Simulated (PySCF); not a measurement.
The dipole of `NC(=O)C1[SiH2]C[SiH2]1` from its density and from atomic charges.

Coordinates (GFN2-xTB, Å) and charges (e) from the PBE0/pcSseg-1 density (PySCF):

```tsv
atom	x	y	z	Mulliken	IAO	Hirshfeld	ESP-fitted
N1	2.685	-0.346	0.242	-0.4060	-0.5107	-0.1789	-0.9929
C2	1.426	-0.416	-0.270	+0.4762	+0.4447	+0.1586	+0.7838
O3	1.236	-0.794	-1.414	-0.4521	-0.5408	-0.3018	-0.5803
C4	0.323	-0.005	0.616	-0.8334	-0.7092	-0.2138	-0.4692
Si5	-1.197	-1.161	0.330	+0.7210	+0.7850	+0.3495	+0.4708
C6	-2.058	0.289	-0.585	-0.8113	-0.8322	-0.2521	-0.4733
Si7	-0.616	1.482	-0.192	+0.7106	+0.7839	+0.3513	+0.4601
H8	2.869	-0.005	1.167	+0.1891	+0.2736	+0.1353	+0.4108
H9	3.463	-0.587	-0.348	+0.1955	+0.2832	+0.1371	+0.4222
H10	0.662	0.140	1.641	+0.1444	+0.1458	+0.0319	+0.1137
H11	-0.926	-2.361	-0.447	-0.0492	-0.0973	-0.0661	-0.0763
H12	-1.820	-1.499	1.617	-0.0860	-0.1280	-0.0812	-0.1187
H13	-3.033	0.578	-0.203	+0.1632	+0.1613	+0.0352	+0.1141
H14	-2.178	0.106	-1.650	+0.1780	+0.1707	+0.0416	+0.1285
H15	0.073	2.081	-1.330	-0.0576	-0.1052	-0.0681	-0.0824
H16	-0.917	2.506	0.816	-0.0823	-0.1247	-0.0789	-0.1110
```

Problem. Compute μ = Σ q r for each scheme (1 e·Å = 4.803 D) and compare with the dipole of the full density.

Solution. The full density gives (0.88, 1.12, 2.73) D, 3.08 D in size; dipole vectors point from the negative to the positive end.

| scheme | μx | μy | μz | size (D) | share of the full size (%) | angle to the full dipole (°) |
| --- | --- | --- | --- | --- | --- | --- |
| Mulliken | -0.80 | 1.08 | 2.07 | 2.47 | 80 | 36 |
| IAO | 0.41 | 1.39 | 3.36 | 3.66 | 119 | 10 |
| Hirshfeld | 0.72 | 0.79 | 2.00 | 2.27 | 74 | 2 |
| ESP-fitted | 0.87 | 1.12 | 2.73 | 3.08 | 100 | 0 |

Problem. Which set comes closest?

Solution. Length of the difference vector: ESP-fitted 0.01 D, Hirshfeld 0.82 D, IAO 0.83 D, Mulliken 1.80 D. Closest: ESP-fitted. 

Problem. What is left for the Hirshfeld atoms' own dipoles?

Solution. The shares of the density sum to the whole, so what Σ q r misses lies in dipoles about the nuclei. The atomic dipoles sum to (0.88, 1.12, 2.73) − (0.72, 0.79, 2.00) = (0.16, 0.33, 0.73) D, 0.82 D in size.

Problem. With the origin at the mean of the coordinates, (0.000, 0.001, -0.001) Å, which are the largest single terms, by size, of the IAO dipole along the direction of the full one?

Solution. C6 +4.01, O3 +3.09, H8 +2.44, C4 -2.17, N1 -2.10 D; all 16 atoms together +3.61 D. The single terms depend on the origin, their sum doesn't.

Problem. Give the size of the full dipole in other units.

Solution. 3.08 D = 1.213 au = 0.642 e·Å = 10.28 × 10⁻³⁰ C·m.

Geometry: GFN2-xTB, one conformer, isolated molecule.

Conformer computed: `[NH2:1][C:2](=[O:3])[CH:4]1[SiH2:5][CH2:6][SiH2:7]1`: N1–C2–C4–Si5 -142°, H–N1–C2–O3 178°, H–N1–C2–O3 2°.

The PBE0/pcSseg-1 NMR shielding run behind this (16 atoms in its input) took 30 s on one thread of Arm Neoverse V1, with a peak memory of 0.87 GiB. The host was shared with other jobs.
